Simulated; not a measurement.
Values are calculated unless marked as measured or tabulated.
All-electron atom: Cf4+ in [Hg] 5f9 6p5 (not the ground configuration). Code: a radial shooting solver on a logarithmic mesh with Libxc functionals. Model: scalar-relativistic Kohn-Sham, PBEsol, spin-polarised, spherical densities, finite nucleus; open shells are filled with parallel spins first (spin-orbit coupling, left out, can overturn this in heavy ions); Fermi nuclear charge, rms radius 5.84 fm (estimated from 0.836 A^(1/3) + 0.57 fm).

Radial electron density D(r) = 4 pi r^2 rho(r):

```
   r/bohr * D(r) (the largest magnitude, 196, reaches the edge; | marks zero)
0.0005893 |   *
0.0006805 |    *
0.0007923 |      *
 0.000915 |       *
 0.001057 |        *
  0.00122 |          *
 0.001421 |            *
 0.001641 |              *
 0.001895 |                 *
 0.002188 |                    *
 0.002527 |                       *
 0.002942 |                          *
 0.003398 |                             *
 0.003924 |                                *
 0.004532 |                                   *
 0.005276 |                                     *
 0.006093 |                                       *
 0.007037 |                                        *
 0.008126 |                                        *
 0.009385 |                                       *
  0.01093 |                                     *
  0.01262 |                                    *
  0.01457 |                                   *
  0.01683 |                                   *
  0.01959 |                                    *
  0.02263 |                                        *
  0.02613 |                                             *
  0.03018 |                                                  *
  0.03485 |                                                     *
  0.04057 |                                                      *
  0.04686 |                                                   *
  0.05412 |                                               *
   0.0625 |                                           *
  0.07276 |                                           *
  0.08403 |                                               *
  0.09704 |                                                   *
   0.1121 |                                                     *
   0.1294 |                                                 *
   0.1507 |                                        *
    0.174 |                                  *
    0.201 |                                  *
   0.2321 |                                     *
   0.2702 |                                       *
    0.312 |                                   *
   0.3604 |                          *
   0.4162 |                  *
   0.4806 |              *
   0.5595 |             *
   0.6462 |            *
   0.7463 |           *
   0.8619 |        *
    1.003 |      *
    1.159 |    *
    1.338 |   *
    1.546 |  *
    1.785 | *
    2.078 |*
      2.4 *
    2.771 *
    3.201 *
    3.726 *
    4.303 *
     4.97 *
```

D(r) has 4 maxima, at r = 0.00750, 0.0387, 0.109, 0.264 bohr, and minima at 0.0155, 0.0682, 0.190 bohr, inside which lie 1.81, 10.77, 30.24 electrons.

The calculation behind this took 0.35 s of wall time on one thread (processor not recorded).
